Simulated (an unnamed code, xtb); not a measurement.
GFN2-xTB against PBE0-D3(BJ) for C4H4B2 (SMILES b1cbccc1), multiplicity 1. Each level is taken at its own relaxed geometries (xtb for GFN2-xTB; the unnamed code for the rest; where no basis is named, def2-TZVP; DFT functionals carry a dispersion term only where D3 is named).

The structure compared is the lowest at PBE0-D3(BJ) among those that both levels reach and that pass the checks made (modes over 15 cm⁻¹, clear bonding, no singlet with degenerate open orbitals and, where defined, T1 under 0.022 for singlets or 0.03 for open shells and <S²> within 0.1 of the pure value). Its geometry at PBE0-D3(BJ):

```xyz
10

B     -0.8921    -1.0163     0.0000
C     -1.9103     0.0000     0.0000
B     -0.8921     1.0163     0.0000
C      0.5278     1.2653     0.0000
C      1.1518     0.0000     0.0000
C      0.5278    -1.2653     0.0000
H     -2.9867     0.0000     0.0000
H      1.1160     2.1677     0.0000
H      2.2417     0.0001     0.0000
H      1.1161    -2.1676     0.0000
```
Charge 0, spin multiplicity 1.

```
quantity                               GFN2-xTB  PBE0-D3(BJ)  GFN2-xTB − PBE0-D3(BJ)
-------------------------------------  --------  -----------  ----------------------
mean C–B bond (Å)                         1.447        1.440                  +0.007
mean C–C bond (Å)                         1.400        1.411                  -0.011
mean C–H bond (Å)                         1.078        1.080                  -0.002
highest mode (cm⁻¹)                        3136         3302                    -166
harmonic zero-point energy (kcal/mol)     43.47        43.49                   -0.02
```

The ab initio and DFT runs are restricted. Only some starts were tried; other isomers or loose complexes may lie lower. Modes are matched by rank, not by symmetry. 

PBE0-D3(BJ) is itself an approximate functional, so these are differences between two approximations. Differences are taken before rounding.
Bonds are judged by distance (1.2 times the sum of covalent radii, 1.32 for bridging hydrogen, 1.5 where pieces are held stiffly; atoms across a flat four-ring of two O, N, S or halogen bridges, and doubly bridged s-block atoms, are not joined).
